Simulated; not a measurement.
A made-up structure of C$_{2}$H$_{2}$BS, doublet:

B1  (-0.224, 1.087, -0.418)
C2  (0.277, -1.387, 0.521)
S3  (-0.433, -0.515, -0.617)
C4  (0.722, -2.410, 1.270)
H5  (-0.713, 1.764, -1.208)
H6  (0.378, 1.527, 0.458)
(Å)

It is relaxed with PBE-D4/def2-SVP and then PBE0-D4/def2-TZVP. Atoms count as bonded within 1.22 times the sum of their covalent radii (H–H: 0.88 Å). The end point is not checked to be a true minimum.

(1) Does its bonding change? (Judge from chemistry; the calculation decides.)

Results:

(1) Computed: No: no bond forms or breaks.

Where it ends: The first stage lowers the energy by 0.85 eV in 9 steps. It ends as C₂H₂BS ([BH2][S][C][C]):
```
6
angstrom
B -0.2177 1.0940 -0.4010
C 0.3249 -1.4648 0.4014
S -0.5167 -0.6491 -0.7625
C 0.7027 -2.1630 1.3973
H -0.7355 1.8498 -1.1600
H 0.4491 1.3990 0.5303
```

Labels in which every atom is bracketed show which atoms are joined, not bond orders.

For scale, one of the runs: PBE0-D4/def2-TZVP relaxation, 142 basis functions, launched by `dft run in.yaml --threads 2 --pin off --events-out ev --progress --plain --max-ram 4352MiB`. The run took about 48 s on 2 CPU threads of an Arm Neoverse V2 (shared host).
